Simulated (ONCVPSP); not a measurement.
PBE ONCV dataset for Cs, scalar-relativistic all-electron reference.

Input for ONCVPSP 4.0.1:

```
# ATOM AND REFERENCE CONFIGURATION
# atsym  z   nc   nv     iexc    psfile
  Cs 55.00    9    4        4      upf
#
#   n    l    f
    1    0    2.00
    2    0    2.00
    2    1    6.00
    3    0    2.00
    3    1    6.00
    3    2   10.00
    4    0    2.00
    4    1    6.00
    4    2   10.00
    5    0    2.00
    5    1    6.00
    5    2    0.50
    6    0    0.50
#
# PSEUDOPOTENTIAL AND OPTIMIZATION
# lmax
    2
#
#   l,   rc,      ep,       ncon, nbas, qcut
    0    2.90    0.00    4    7    4.40
    1    2.55    0.00    3    6    6.70
    2    4.00    0.00    5   10    2.20
#
# LOCAL POTENTIAL
# lloc, lpopt,  rc(5),   dvloc0
    4    5    1.65    3.00
#
# VANDERBILT-KLEINMAN-BYLANDER PROJECTORs
# l, nproj, debl
    0    2    2.90
    1    2    1.70
    2    3    1.50
#
# MODEL CORE CHARGE
# icmod, fcfact, rcfact
    1    0.30    0.00
#
# LOG DERIVATIVE ANALYSIS
# epsh1, epsh2, depsh
   -2.00    5.00    0.02
#
# OUTPUT GRID
# rlmax, drl
    6.00    0.01
#
# TEST CONFIGURATIONS
# ncnf
    4
# nvcnf
#   n    l    f
    4
    5    0    2.00
    5    1    6.00
    5    2    0.00
    6    0    1.00
#
    4
    5    0    2.00
    5    1    6.00
    5    2    0.00
    6    0    0.00
#
    4
    5    0    2.00
    5    1    6.00
    5    2    0.00
    6    0    0.50
#
    4
    5    0    2.00
    5    1    5.00
    5    2    0.00
    6    0    1.00
#
```

Command:

```bash
oncvpsp.x < Cs.dat > Cs.out
```

The program printed (shortened: citation, most of the input echo, consistency checks and plot data are left out):

```
ONCVPSP  (Optimized Norm-Conservinng Vanderbilt PSeudopotential)
scalar-relativistic version 4.0.1

#   n    l    f        energy (Ha)
    1    0    2.00    -1.3156344E+03
    2    0    2.00    -2.0637184E+02
    2    1    6.00    -1.8511915E+02
    3    0    2.00    -4.2905413E+01
    3    1    6.00    -3.6067084E+01
    3    2   10.00    -2.6032960E+01
    4    0    2.00    -8.0978621E+00
    4    1    6.00    -5.9119265E+00
    4    2   10.00    -2.7306862E+00
    5    0    2.00    -9.8395907E-01
    5    1    6.00    -4.9888565E-01
    5    2    0.50    -1.7185218E-02
    6    0    0.50    -7.8682103E-02

Reference configufation results
  iterations    26
  all-electron total energy (Ha)   -7.78689934D+03

Begin loop to  construct optimized pseudo wave functions
and semi-local pseudopoentials for all angular momenta

Calculating optimized projector #   1

 for l=   0

    Fraction of norm inside rc  0.958832
    Optimizing pswf for qcut=   4.41 a_B^-1,  ecut=   9.71 Ha
    Residual kinetic energy error=  5.10D-07 Ha

    Energy error per electron        Cutoff
         Ha          eV             Ha
         0.01000     0.27211        3.60
         0.00100     0.02721        5.89
         0.00010     0.00272        7.27
         0.00001     0.00027        8.53

Calculating optimized projector #   2

 for l=   0

    Fraction of norm inside rc  0.052246
    Optimizing pswf for qcut=   4.41 a_B^-1,  ecut=   9.71 Ha
    Residual kinetic energy error=  7.32D-07 Ha

    Energy error per electron        Cutoff
         Ha          eV             Ha
         0.01000     0.27211        1.29
         0.00100     0.02721        4.92
         0.00010     0.00272        6.87
         0.00001     0.00027        8.39

   Wellstate for l =  1  n =  7
     eigenvalue =   1.2011
     asymptotic potential =   1.7011
     half-point radius =  5.0103

Calculating optimized projector #   1

 for l=   1

    Fraction of norm inside rc  0.764258
    Optimizing pswf for qcut=   6.70 a_B^-1,  ecut=  22.46 Ha
    Residual kinetic energy error=  2.31D-08 Ha

    Energy error per electron        Cutoff
         Ha          eV             Ha
         0.01000     0.27211        6.39
         0.00100     0.02721       10.23
         0.00010     0.00272       12.91
         0.00001     0.00027       14.98

Calculating optimized projector #   2

 for l=   1

    Fraction of norm inside rc  0.137630
    Optimizing pswf for qcut=   6.70 a_B^-1,  ecut=  22.46 Ha
    Residual kinetic energy error=  7.12D-09 Ha

    Energy error per electron        Cutoff
         Ha          eV             Ha
         0.01000     0.27211        7.44
         0.00100     0.02721       11.57
         0.00010     0.00272       14.52
         0.00001     0.00027       16.83

   Wellstate for l =  2  n =  8
     eigenvalue =   1.4828
     asymptotic potential =   1.9828
     half-point radius =  7.0853

   Wellstate for l =  2  n = 10
     eigenvalue =   2.9828
     asymptotic potential =   3.4828
     half-point radius =  7.2417

Calculating optimized projector #   1

 for l=   2

    Fraction of norm inside rc  0.283364
    Optimizing pswf for qcut=   2.20 a_B^-1,  ecut=   2.42 Ha
    Residual kinetic energy error=  1.93D-03 Ha

    Energy error per electron        Cutoff
         Ha          eV             Ha
         0.01000     0.27211        1.65
         0.00100     0.02721        2.92
         0.00010     0.00272       18.43
         0.00001     0.00027       22.99

Calculating optimized projector #   2

 for l=   2

    Fraction of norm inside rc  0.263319
    Optimizing pswf for qcut=   2.20 a_B^-1,  ecut=   2.42 Ha
    Residual kinetic energy error=  2.27D-01 Ha

    Energy error per electron        Cutoff
         Ha          eV             Ha
         0.01000     0.27211        3.96
         0.00100     0.02721       14.30
         0.00010     0.00272       27.23
         0.00001     0.00027       30.03

Calculating optimized projector #   3

 for l=   2

    Fraction of norm inside rc  0.190522
    Optimizing pswf for qcut=   2.20 a_B^-1,  ecut=   2.42 Ha
    Residual kinetic energy error=  1.01D+00 Ha

    Energy error per electron        Cutoff
         Ha          eV             Ha
         0.01000     0.27211        5.10
         0.00100     0.02721        6.46
         0.00010     0.00272       17.07
         0.00001     0.00027       32.78

Construct Vanderbilt / Kleinmman-Bylander projectors

B matrix Hermiticity error, ll=   0
   1   2    3.7705E-05

  Orthonormal projector coefficients  3.4300E+00  6.4258E-01

B matrix Hermiticity error, ll=   1
   1   2   -1.1787E-04

  Orthonormal projector coefficients  3.4759E+00  4.8143E-01

B matrix Hermiticity error, ll=   2
   1   2    1.8410E-05
   1   3    4.3808E-05
   2   3   -5.5967E-05

  Orthonormal projector coefficients  1.5122E+00 -1.0979E+00 -9.9333E-01

Model core correction analysis
  based on d2Exc/dn_idn_j

d2excae - all-electron derivatives

   -2.471958D-02   -2.083093D-02   -2.758990D-03   -1.422804D-03
   -2.082937D-02   -2.101154D-02   -4.580526D-03   -2.377217D-03
   -2.741827D-03   -4.518245D-03   -2.900334D-03   -2.540423D-03
   -1.393533D-03   -2.263972D-03   -2.465215D-03   -2.790989D-03

d2excps - pseudofunction derivatives with no core correction

   -3.483877D-02   -2.328440D-02   -2.611417D-03   -2.203911D-03
   -2.328335D-02   -2.289945D-02   -4.599090D-03   -2.575858D-03
   -2.594252D-03   -4.536908D-03   -3.126127D-03   -2.602898D-03
   -2.175593D-03   -2.462880D-03   -2.527864D-03   -2.836831D-03

rms 2nd derivative error    2.731868E-03

Polynomial model core charge

d2excps - pseudofunction derivatives with core correction

   -2.098039D-02   -1.920482D-02   -2.557122D-03   -1.262289D-03
   -1.920308D-02   -2.122095D-02   -4.606528D-03   -2.290167D-03
   -2.539925D-03   -4.544234D-03   -3.125030D-03   -2.589909D-03
   -1.233019D-03   -2.176949D-03   -2.514735D-03   -2.767907D-03

rms 2nd derivative error    1.104533E-03

Pseudoatom total energy  -20.446804

Diagnostic tests using Vanderbilt-Kleinman-Bylander pseudopotentials
  1 or more projectors used as specified by nproj input data

   l    rcore       rmatch      e in        delta e   norm test  slope test

   0   2.9088978   2.9972182  -0.9839591   0.0000003   1.0000777   1.0000732
   0   2.9088978   2.9972182  -0.0786821   0.0000003   1.0000121   1.0000099

   1   2.5501920   2.6276214  -0.4988856  -0.0000021   1.0000493   1.0000532
   1   2.5501920   2.6276214   1.2011143   0.0000199   1.0001533   1.0001533

   2   4.0180878   4.1400856  -0.0171852   0.0000001   0.9999963   0.9999908
   2   4.0180878   4.1400856   1.4828148   0.0000008   1.0001187   1.0001187
   2   4.0180878   4.1400856   2.9828148   0.0000284   0.9999917   0.9999917

 Testing for bound ghosts
   n   l    E NL Schr. Eq   E Basis Diag.   E Cutoff

   1   0       -0.983959       -0.983894     22.53
   2   0       -0.078682       -0.057316     22.53

   2   1       -0.498888       -0.498817     23.82

   3   2       -0.017185       -0.011339     41.90

 Testing for highly-localized positive-energy ghosts
       l    <radius>/rc     E Basis Diag.   E Cutoff

       0        0.829924        2.803511     22.53  WARNING - GHOST(+)

Test configuration 0

   n   l     f        eae           eps        diff
   1   0  2.0000-1315.63443335
   2   0  2.0000 -206.37184101
   2   1  6.0000 -185.11915467
   3   0  2.0000  -42.90541331
   3   1  6.0000  -36.06708374
   3   2 10.0000  -26.03296029
   4   0  2.0000   -8.09786210
   4   1  6.0000   -5.91192645
   4   2 10.0000   -2.73068623
   5   0  2.0000   -0.98395907   -0.98395877    3.10D-07
   5   1  6.0000   -0.49888565   -0.49888778   -2.13D-06
   5   2  0.5000   -0.01718522   -0.01718513    8.95D-08
   6   0  0.5000   -0.07868210   -0.07868178    3.19D-07

    Total energies and differences
      AE_ref= -7.78689934D+03  AE_tst= -7.78689934D+03  dif=  0.00D+00
      PS_ref= -2.04468041D+01  PS_tst= -2.04468041D+01  dif=  2.84D-14
      PSP excitation error= -2.84D-14

Test configuration 1

   n   l     f        eae           eps        diff
   1   0  2.0000-1315.63155472
   2   0  2.0000 -206.36953090
   2   1  6.0000 -185.11681174
   3   0  2.0000  -42.90308616
   3   1  6.0000  -36.06475557
   3   2 10.0000  -26.03066084
   4   0  2.0000   -8.09561948
   4   1  6.0000   -5.90971403
   4   2 10.0000   -2.72859562
   5   0  2.0000   -0.98238832   -0.98135818    1.03D-03
   5   1  6.0000   -0.49678609   -0.49633952    4.47D-04
   6   0  1.0000   -0.07667011   -0.07664380    2.63D-05

    Total energies and differences
      AE_ref= -7.78689934D+03  AE_tst= -7.78693031D+03  dif= -3.10D-02
      PS_ref= -2.04468041D+01  PS_tst= -2.04778040D+01  dif= -3.10D-02
      PSP excitation error=  2.62D-05

Test configuration 2

   n   l     f        eae           eps        diff
   1   0  2.0000-1315.82460355
   2   0  2.0000 -206.56249833
   2   1  6.0000 -185.30976430
   3   0  2.0000  -43.09603761
   3   1  6.0000  -36.25770439
   3   2 10.0000  -26.22361763
   4   0  2.0000   -8.28834043
   4   1  6.0000   -6.10238398
   4   2 10.0000   -2.92114000
   5   0  2.0000   -1.17371570   -1.17301897    6.97D-04
   5   1  6.0000   -0.68612046   -0.68561904    5.01D-04

    Total energies and differences
      AE_ref= -7.78689934D+03  AE_tst= -7.78678833D+03  dif=  1.11D-01
      PS_ref= -2.04468041D+01  PS_tst= -2.03358614D+01  dif=  1.11D-01
      PSP excitation error=  6.37D-05

Test configuration 3

   n   l     f        eae           eps        diff
   1   0  2.0000-1315.72140573
   2   0  2.0000 -206.45934914
   2   1  6.0000 -185.20662506
   3   0  2.0000  -42.99289667
   3   1  6.0000  -36.15456517
   3   2 10.0000  -26.12047336
   4   0  2.0000   -8.18534318
   4   1  6.0000   -5.99941888
   4   2 10.0000   -2.81825321
   5   0  2.0000   -1.07160835   -1.07068910    9.19D-04
   5   1  6.0000   -0.58532635   -0.58484763    4.79D-04
   6   0  0.5000   -0.14088201   -0.14083365    4.84D-05

    Total energies and differences
      AE_ref= -7.78689934D+03  AE_tst= -7.78687627D+03  dif=  2.31D-02
      PS_ref= -2.04468041D+01  PS_tst= -2.04237729D+01  dif=  2.30D-02
      PSP excitation error=  4.19D-05

Test configuration 4

psatom: WARNING lschvkbb convergence error n,l,iter=   3   2   3
ea(ii),et,emin,emax -1.718513E-02 -1.890364E-02 -1.890364E-02 -1.890364E-02
run_config: WARNING for fully non-local PS atom, stg. 1
 WARNING no output for configuration 5
```

The run took about 6.7 s on one core of a shared server CPU.
